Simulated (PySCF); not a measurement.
1,4-dioxane (C4H8O2), SMILES C1COCCO1, in the twist-boat conformer (point group D2, no centre of inversion), not the lower-energy chair that the molecule normally takes.

Geometry: PBE-D3(BJ)/def2-SVP. Other conformers were not sampled.

All values below come from PBE-D3(BJ)/def2-SVP in PySCF 2.14.0.

No scaling factor is applied to the harmonic values.

```csv
mode,ν (cm⁻¹),IR (km/mol),moving atoms (share of kinetic energy)
1,93,14.6,"O 47 %, H 28 %, C 26 %"
2,289,0.0,"H 55 %, C 45 %"
3,292,2.0,"H 44 %, O 36 %, C 20 %"
4,457,0.0,"O 64 %, C 29 %"
5,493,1.6,"C 51 %, H 33 %, O 16 %"
6,579,1.0,"H 61 %, C 29 %, O 11 %"
7,830,0.0,"C 58 %, H 22 %, O 21 %"
8,847,2.4,"H 58 %, C 31 %, O 10 %"
9,871,26.6,"H 43 %, C 43 %, O 14 %"
10,875,62.2,"O 45 %, C 33 %, H 23 %"
11,1004,0.0,"C 47 %, H 44 %, O 10 %"
12,1045,1.1,"C 56 %, H 40 %"
13,1069,5.8,"C 48 %, H 46 %"
14,1102,0.0,"C 55 %, H 45 %"
15,1127,28.5,"C 46 %, O 35 %, H 19 %"
16,1149,195.4,"C 55 %, O 32 %, H 13 %"
17,1200,9.6,"H 78 %, C 14 %, O 8 %"
18,1232,0.8,"H 87 %, C 9 %"
19,1239,61.5,"H 77 %, C 13 %, O 10 %"
20,1265,0.0,"H 88 %, C 9 %"
21,1305,0.0,"H 80 %, C 11 %, O 9 %"
22,1349,2.8,"H 75 %, C 24 %"
23,1353,19.5,"H 75 %, C 21 %"
24,1376,0.0,"H 64 %, C 35 %"
25,1426,0.7,H 92 %
26,1431,3.5,"H 90 %, C 10 %"
27,1440,3.3,H 93 %
28,1450,0.0,"H 92 %, C 8 %"
29,2887,60.4,H 93 %
30,2906,0.0,H 93 %
31,2908,0.0,H 94 %
32,2912,188.8,H 94 %
33,3003,23.6,"H 91 %, C 9 %"
34,3005,101.5,"H 92 %, C 8 %"
35,3005,24.3,"H 91 %, C 9 %"
36,3008,0.0,"H 92 %, C 8 %"
```
